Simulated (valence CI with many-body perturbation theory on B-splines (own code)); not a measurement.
Fl¹⁰⁷⁺ in brief

Computed by valence CI with perturbative core correlation (CI+MBPT): five valence electrons over a frozen Dirac-Fock core [He], a basis of 11 s, 11 p, 10 d, 8 f, 5 g, 2 h functions for each j, with the one-electron correlation potential Σ1, the two-electron term Σ2, the three-electron term Σ3, Breit, model QED; selected CI, second order for the rest, scaled by the run's own slope (own B-spline code, finite nucleus).

The last digits are not significant, and no measured levels were compared; by estimate large intervals hold to a few tenths of a per cent, small ones and those within an open d or f shell to about a per cent. Among the levels kept, up to 5100 cm⁻¹ of a level comes from second order outside the variational space, and about a tenth of that is noise between levels of different J, which matters for small intervals. The start configuration was taken from a lighter ion of the sequence.

Levels are named by their leading jj configuration (3d3/2^4 stands for four electrons in 3d with j = 3/2), which in mixed levels can hold well under half, so a name can repeat and another be missing.

Rates and lifetimes use the calculated energies. Strong lines usually hold to 10 to 20 %, long lifetimes can be off by a factor of two.

(1) What is the ground level?

(2) What is the ionisation energy?

(3) Where does the other parity begin?

(4) Among levels below 38809 eV, which E1 lines absorb most strongly from the ground level?

(5) How well does LS coupling describe the low levels?

Answers

(1) (2s^2 2p1/2^2 2p3/2) J=3/2, composition 50 % 2s2 2p3 2P° + 28 % 2s2 2p3 2D° + 22 % 2s2 2p3 4S°, g = 1.247.

(2) 42190 eV.

(3) At (2s 2p1/2^2 2p3/2^2) J=5/2, 12929 eV.

(4) to (2s^2 2p1/2^2 3d5/2) J=5/2 at 0.05124 nm, f = 0.522; to (2s^2 2p1/2 2p3/2 3d3/2) J=5/2 at 0.03452 nm, f = 0.365; to (2s 2p1/2^2 2p3/2^2) J=3/2 at 0.09434 nm, f = 0.316.

(5) Among the lowest 20 levels the leading LS term, summed over configurations, holds 61 % on average. For single configurations the figures are 61 % in LS and 100 % in jj coupling. Terms mix most in the J = 3/2 level at 23338 eV, where the leading one holds 37 %.

A run of the calculation behind this took 74 s on one thread of Arm Neoverse V1. The host was shared with other jobs, which can slow a run.
